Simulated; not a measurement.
Species: neutral moscovium. Configuration: [Rn] 5f14 6d10 7s2 7p3 (a chosen configuration; the ground configuration is not known). All-electron calculation, scalar-relativistic Kohn-Sham, LDA (Slater exchange, Perdew-Wang correlation), spin-polarised, spherical densities, finite nucleus; open shells are filled with parallel spins first (spin-orbit coupling, left out, can overturn this in heavy ions); Fermi nuclear charge, rms radius 6.1 fm (estimated from 0.836 A^(1/3) + 0.57 fm). Program: a radial shooting solver on a logarithmic mesh with Libxc functionals.

Normalised radial functions P(r) = r R(r), r in bohr:

r          6d down
0.0005125   0.0000
0.0007058   0.0000
0.0009797   0.0000
0.001349    0.0001
0.001858    0.0002
0.002579    0.0004
0.003552    0.0010
0.004892    0.0022
0.006736    0.0048
0.009352    0.0107
0.01288     0.0225
0.01774     0.0455
0.02462     0.0875
0.0339      0.1499
0.04669     0.2214
0.0643      0.2561
0.08926     0.1721
0.1229     -0.0642
0.1693     -0.3114
0.235      -0.2574
0.3236      0.1761
0.4457      0.4988
0.6137      0.1822
0.852      -0.5472
1.173      -0.9515
1.616      -0.8186
2.243      -0.4414
3.089      -0.1596
4.254      -0.0368
5.858      -0.0048
8.132      -0.0003
11.2       0.0000

6d down: eigenvalue -21.537 eV, 3 radial nodes at r = 0.114, 0.289, 0.669 bohr, <r> = 1.46 bohr, 90 % of the charge inside 2.16 bohr.

Run time: the calculation behind this needed 0.36 s of wall time on one thread (processor not recorded).
